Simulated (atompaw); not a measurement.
## Pseudopotential generation for tellurium (Te): PAW (atompaw), PBE, scalar-relativistic.

atompaw 4.2.0.5 was run on this input:

```
Te 52
GGA-PBE scalarrelativistic loggrid 1500 logderivrange -3 5 201
5 5 4 0 0 0
5 0 1
5 1 5
0 0 0
c
c
c
c
v
c
c
c
v
c
c
1
2.10 1.55 2.05 1.30
y
0.15
n
y
2.75
n
custom rrkj gramschmidtortho sinc
2 -0.5 troulliermartins
1.10
2.10
2.10
2.10
PWSCFOUT
UPFDX 0.0125d0 UPFXMIN -7.d0 UPFZMESH 52.d0
END
```

Command:

```bash
atompaw < Te.input > Te.log
```

Resulting log (summary file):

```
[... start of the log left out ...]
   5  1      5.0000000E+00 -4.7805011E-01

 Total energy
   Total                    :   -13588.28305619081766
   Valence                  :     -361.73576358681345

 PAW parameters:
       lmax =            1
         rc =    2.1056878752332855
        irc =         1083
   rc_shape =    1.5516582664203495
    rc_vloc =    2.0512972705125461
    rc_core =    1.3032386491452730
   Vloc: Norm-conserving Troullier-Martins with l= 2;e=  -5.0000E-01
   Projector type: RRKJ pseudization + Gram-Schmidt ortho.
   Sinc^2 compensation charge shape zeroed at   1.5517E+00

 Number of basis functions     4
 No.   n  nodes  l      Energy         Cp coeff         Occ
  1    5    4    0   -0.1165546E+01  0.1000000E+01  0.1000000E+01
  2  999    5    0    0.1500000E+00 -0.5072619E+01  0.0000000E+00
  3    5    3    1   -0.4780501E+00  0.1000000E+01  0.5000000E+01
  4  999    4    1    0.2750000E+01  0.9408932E+00  0.0000000E+00

 Eigenvalues of overlap operator (in the basis of projectors):
    1       -5.80866821E+00
    2        2.31456287E-03
    3        1.45256219E-01
    4        2.73954880E+01

The overlap operator has at least one negative eigenvalue!
It might be not positive definite...
Program is stopping.
This probably means that your projectors are too similar
or that your PAW basis is incomplete.
Advice: try to change your input parameters (f.i. : reference energies).
```

The run stopped because the overlap operator built from these waves and projectors is not positive definite.

The run took about 4.4 s on one core of a shared server CPU.
